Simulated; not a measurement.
The numbers below are computed, except where a source is named.
Coherent X-ray form factor from a spherical all-electron density. Code: a radial shooting solver on a logarithmic mesh with Libxc functionals. Model: non-relativistic Kohn-Sham, LB94 model potential, spin-polarised, spherical densities, point nucleus.

| sin(theta)/lambda (1/angstrom) | f0 (electrons) |
|---|---|
| 0.05 | 65.852 |
| 0.1 | 65.412 |
| 0.15 | 64.692 |
| 0.2 | 63.711 |
| 0.25 | 62.492 |
| 0.3 | 61.065 |
| 0.4 | 57.717 |
| 0.5 | 53.938 |
| 0.6 | 49.981 |
| 0.8 | 42.289 |
| 1 | 35.554 |
| 1.25 | 28.738 |
| 1.5 | 23.504 |
| 2 | 16.877 |

The species is in the configuration that NIST lists as its ground one. Which atom or ion scatters so?

Answer. The neptunium ion Np27+, [Kr] 4d10 4f14 5s2 5p4. Extrapolating in s^2 from the first two rows gives f0(0) = 66.0, near the electron count 66; among species with that count, the fall with angle is slower the higher Z, and the table is that of Z = 93.

Run time: the calculation behind this took 0.41 s of wall time on one thread (processor not recorded).
